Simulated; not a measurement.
Species: neutral nobelium. Configuration: [Rn] 5f13.5 7s2 7p0.5 (fractional occupations, a model configuration). Calculated with a radial shooting solver on a logarithmic mesh with Libxc functionals: Dirac Kohn-Sham, LDA (Slater exchange, Perdew-Wang correlation), spin-unpolarised, spherical densities, finite nucleus; open shells fill j = l - 1/2 first; Fermi nuclear charge, rms radius 5.9 fm (estimated from 0.836 A^(1/3) + 0.57 fm). Some entries of the table are withheld. Estimate them.

| orbital | occ. | eigenvalue (hartree) | <r> (bohr) | <r^2> (bohr^2) |
|---|---|---|---|---|
| 1s1/2 | 2 | -5489.071 | 0.01163 | 0.0001932 |
| 2s1/2 | 2 | -1067.951 | 0.04787 | 0.002792 |
| 2p1/2 | 2 | -1035.710 | 0.03806 | 0.001867 |
| 2p3/2 | 4 | -797.6042 | 0.04975 | 0.003020 |
| 3s1/2 | 2 | -278.0873 | 0.1254 | (1) |
| 3p1/2 | 2 | (2) | 0.1169 | 0.01610 |
| 3p3/2 | 4 | (3) | 0.1378 | 0.02211 |
| 3d3/2 | 4 | -182.4457 | 0.1180 | 0.01636 |
| 3d5/2 | 6 | -171.7901 | 0.1240 | 0.01792 |
| 4s1/2 | 2 | -74.85311 | 0.2702 | 0.08263 |
| 4p1/2 | 2 | -67.67219 | 0.2666 | 0.08116 |
| 4p3/2 | 4 | -52.23954 | 0.3062 | 0.1066 |
| 4d3/2 | 4 | -40.89033 | 0.2993 | 0.1032 |
| 4d5/2 | 6 | -38.18285 | 0.3105 | 0.1108 |
| 4f5/2 | 6 | -23.21153 | 0.2921 | 0.09906 |
| 4f7/2 | 8 | -22.45026 | 0.2975 | 0.1025 |
| 5s1/2 | 2 | -17.39926 | 0.5459 | 0.3336 |
| 5p1/2 | 2 | -14.37797 | 0.5605 | 0.3533 |
| 5p3/2 | 4 | -10.28593 | 0.6435 | 0.4653 |
| 5d3/2 | 4 | -5.86326 | 0.7000 | 0.5569 |
| 5d5/2 | 6 | -5.26266 | 0.7282 | 0.6028 |
| 6s1/2 | 2 | -2.45533 | (4) | 1.622 |
| 6p1/2 | 2 | -1.54363 | (5) | 2.018 |
| 6p3/2 | 4 | -0.91926 | (6) | 3.017 |
| 5f5/2 | 6 | -0.39165 | (7) | 1.282 |
| 5f7/2 | 7.5 | -0.30360 | (8) | 1.402 |
| 7s1/2 | 2 | -0.19499 | 3.536 | 14.22 |
| 7p1/2 | 0.5 | -0.07264 | 4.806 | 26.72 |
| 7p3/2 | 0 | -0.04173 | 6.024 | 41.99 |

Answer. 
(1) 3s1/2 <r^2> (bohr^2): 0.01818
(2) 3p1/2 eigenvalue (hartree): -262.8426
(3) 3p3/2 eigenvalue (hartree): -206.5257
(4) 6s1/2 <r> (bohr): 1.204
(5) 6p1/2 <r> (bohr): 1.337
(6) 6p3/2 <r> (bohr): 1.632
(7) 5f5/2 <r> (bohr): 1.020
(8) 5f7/2 <r> (bohr): 1.061

Timing: the run behind this took 0.29 s of wall time on one thread (processor not recorded).
